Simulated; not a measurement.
Basis sets compared for trans-V(NCMe)2Br4 (C₄H₆Br₄N₂V). Charge 0, multiplicity 2. Geometry PBE-D4/def2-SVP. The program on 2 threads of AMD EPYC 7R13 on a shared host and a share (18 GiB) of an NVIDIA H100 80GB HBM3; times are rough, and most runs start from earlier orbitals.

Cartesian coordinates in Å:
```
Br -2.250 0.589 0.722
Br 2.237 -0.592 -0.713
Br -0.034 -1.909 1.508
Br 0.022 1.906 -1.499
C 1.233 1.824 2.342
C 1.798 2.646 3.391
C -1.236 -1.824 -2.339
C -1.790 -2.644 -3.398
N 0.780 1.162 1.496
N -0.791 -1.165 -1.488
V -0.007 -0.002 0.005
H 1.283 3.627 3.429
H 2.877 2.815 3.202
H 1.683 2.142 4.372
H -1.329 -3.652 -3.381
H -1.592 -2.175 -4.383
H -2.885 -2.747 -3.265
```

Single mean-field runs in def2-TZVP are fitted with def2-universal-jkfit. Another isomer (doublet) lies 0.10 eV lower at PBE0-D4/def2-TZVP; other spin states weren't run for this one.

Binding counts from free atoms (Br doublet, C triplet, N quartet, V quartet, H doublet) in the same basis, without a counterpoise term.

| level | functions | energy (Eh) | HOMO (eV) | LUMO (eV) | binding per atom (eV) | wall time |
| --- | --- | --- | --- | --- | --- | --- |
| PBE-D4/def2-SVP | 273 | -11502.7425 | -4.77 | -4.60 | – | 18 s |
| PBE0-D4/def2-SVP | 273 | -11503.0886 | -6.22 | -4.22 | 4.06 | 23 s |

(1) Estimate the rows for PBE-D4/def2-TZVP (with forces), PBE0-D4/def2-TZVP.

Results:

(1) 
```
                         level  functions  energy (Eh)  HOMO (eV)  LUMO (eV)  binding per atom (eV)  wall time
PBE-D4/def2-TZVP (with forces)        459  -11504.4103      -4.96      -4.78                      –       27 s
             PBE0-D4/def2-TZVP        459  -11504.7520      -6.41      -4.24                      –       22 s
```
